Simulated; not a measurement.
All-electron atom: Fm III in [Rn] 5f11 6d1 (not the ground configuration). Calculated with a radial shooting solver on a logarithmic mesh with Libxc functionals: scalar-relativistic Kohn-Sham, r2SCAN, spin-polarised, spherical densities, finite nucleus; open shells are filled with parallel spins first (spin-orbit coupling, left out, can overturn this in heavy ions); meta-GGA in the generalised Kohn-Sham scheme; Fermi nuclear charge, rms radius 5.89 fm (estimated from 0.836 A^(1/3) + 0.57 fm).

X-ray form factor f0, the Fourier transform of the density (f0(0) = 98):

sin(theta)/lambda (1/angstrom),f0 (electrons)
0.05,96.991
0.1,94.195
0.15,90.154
0.2,85.460
0.25,80.583
0.3,75.841
0.4,67.361
0.5,60.392
0.6,54.665
0.8,45.762
1,39.158
1.25,32.903
1.5,27.888
2,20.251

The run behind this took 0.42 s of wall time on one thread (processor not recorded).
